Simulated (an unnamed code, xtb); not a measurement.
PBE against PBE0 for Al2(mu-F)2F4, multiplicity 1. Each level is taken at its own relaxed geometries (xtb for GFN2-xTB; the unnamed code for the rest; where no basis is named, def2-TZVP; DFT functionals carry a dispersion term only where D3 is named).

The structure compared is the lowest at PBE0 among those that both levels reach and that pass the checks made (modes over 15 cm⁻¹, clear bonding, no singlet with degenerate open orbitals and, where defined, T1 under 0.022 for singlets or 0.03 for open shells and <S²> within 0.1 of the pure value). Its geometry at PBE0:

```xyz
8

Al     1.3685    -0.0128    -0.0396
Al    -1.3686     0.0128     0.0398
F      0.0116     1.1663     0.0241
F      2.1765    -0.0493     1.3732
F      2.0927     0.0095    -1.4975
F     -0.0116    -1.1663    -0.0232
F     -2.0938    -0.0095     1.4972
F     -2.1753     0.0494    -1.3738
```
Charge 0, spin multiplicity 1.

| quantity | GFN2-xTB | PBE | PBE0 | PBE − PBE0 |
|---|---|---|---|---|
| shortest F–Al bond (Å) | 1.622 | 1.646 | 1.628 | +0.018 |
| longest F–Al bond (Å) | 1.792 | 1.822 | 1.799 | +0.023 |
| highest mode (cm⁻¹) | 955 | 942 | 983 | -42 |
| harmonic zero-point energy (kcal/mol) | 9.94 | 10.75 | 11.24 | -0.50 |

The ab initio and DFT runs are restricted. Only some starts were tried; other isomers or loose complexes may lie lower. Modes are matched by rank, not by symmetry. 

PBE0 is itself an approximate functional, so these are differences between two approximations. Differences are taken before rounding.
Bonds are judged by distance (1.2 times the sum of covalent radii, 1.32 for bridging hydrogen, 1.5 where pieces are held stiffly; atoms across a flat four-ring of two O, N, S or halogen bridges, and doubly bridged s-block atoms, are not joined).
